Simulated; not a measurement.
## Ligand exchange: C4H9F + YF3 → C3H6F2 + Y(CH3)F2

Species: C4H9F `CC(C)CF`, singlet; YF3 `[F][Y]([F])[F]`, singlet; C3H6F2 `CC(F)CF`, singlet; Y(CH3)F2, singlet. The partners trade CH3 for F: C–CH3 and Y–F bonds give way to C–F and Y–CH3.

Shapes, held fixed at every level: PBE0-D4/def2-TZVP. Flexible molecules stand in one conformer, not always the lowest. Programs: an electronic-structure code. Electronic energies: no zero-point or thermal term.

(1) Estimate ΔE of this reaction.

Results:

(1) The highest level, CCSD(T)/def2-TZVPP, gives ΔE = +279.2 kJ/mol; the levels span +278.5 to +321.2. The column of differences is taken from that level and isn't an error. No measured value is set beside it here. For atoms past krypton def2 sets carry core potentials with scalar relativity. Outer-core shells of Y are correlated in most correlated rows, in sets that cover them unevenly.

| level | kind | ΔE (kJ/mol) | less CCSD(T)/def2-TZVPP |
| --- | --- | --- | --- |
| B3LYP-D4/def2-TZVPP | global hybrid | +279.2 | 0.0 |
| wB97M-V/def2-TZVPP | range-separated hybrid | +278.5 | -0.7 |
| wB97X-V/def2-TZVPP | range-separated hybrid | +282.0 | +2.8 |
| MP2/def2-SVP | perturbation theory | +321.2 | +42.0 |
| MP2/def2-TZVPP | perturbation theory | +292.4 | +13.2 |
| CCSD(T)/def2-SVP | coupled cluster or CI | +309.9 | +30.7 |
| CCSD/def2-SVP | coupled cluster or CI | +309.1 | +29.9 |
| CCSD(T)/def2-TZVPP | coupled cluster or CI | +279.2 | 0.0 |

Timing: 23 timed runs behind this (inputs of 4 to 14 atoms) needed 1.9 s to 4.7 min of wall time each (median 7 s), on 2 to 4 threads of Arm Neoverse V1 (where recorded). For example: B3LYP-D4/def2-TZVPP single point (4 runs), 1.9 to 5.5 s each; PBE0-D4/def2-TZVP vibrational analysis (3 runs), 29 s to 3.3 min each. This isn't a like-for-like benchmark. Some hosts were shared with other jobs. The program was a development build.
